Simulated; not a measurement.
The numbers below are computed, except where a source is named.
All-electron atom: Ge II in [Ar] 3d10 4s2 4p1 (the NIST ground configuration). Code: a radial shooting solver on a logarithmic mesh with Libxc functionals. Model: scalar-relativistic Kohn-Sham, r2SCAN, spin-polarised, spherical densities, finite nucleus; open shells are filled with parallel spins first; meta-GGA in the generalised Kohn-Sham scheme; Fermi nuclear charge, rms radius 4.0742 fm.

Unscreened Slater integrals over Kohn-Sham orbitals (eV). They are taken over the spin-up orbitals.

| integral | value |
|---|---|
| F0(4p,4p) | 9.7741 |
| F2(4p,4p) | 5.1208 |
| F0(4p,4s) | 10.688 |
| G1(4p,4s) | 6.9916 |
| F0(4p,3d) | 12.719 |
| F2(4p,3d) | 2.4391 |
| G1(4p,3d) | 0.91014 |
| G3(4p,3d) | 0.77701 |
| F0(4p,3p) | 12.830 |
| F2(4p,3p) | 2.0965 |
| G0(4p,3p) | 0.49182 |
| G2(4p,3p) | 0.55900 |
| F0(4s,4s) | 11.970 |
| F0(4s,3d) | 15.270 |
| G2(4s,3d) | 1.4452 |
| F0(4s,3p) | 15.454 |
| G1(4s,3p) | 0.88791 |
| F0(3d,3d) | 34.345 |
| F2(3d,3d) | 16.006 |
| F4(3d,3d) | 9.9826 |
| F0(3d,3p) | 35.970 |
| F2(3d,3p) | 17.064 |
| G1(3d,3p) | 20.927 |
| G3(3d,3p) | 12.795 |
| F0(3p,3p) | 38.039 |
| F2(3p,3p) | 19.033 |

Derived for the open shells (J is the average intra-shell exchange parameter used in DFT+U). 4p: J = F2/5 = 1.024 eV.

Cost: the calculation behind this took 0.18 s of wall time on one thread (processor not recorded).
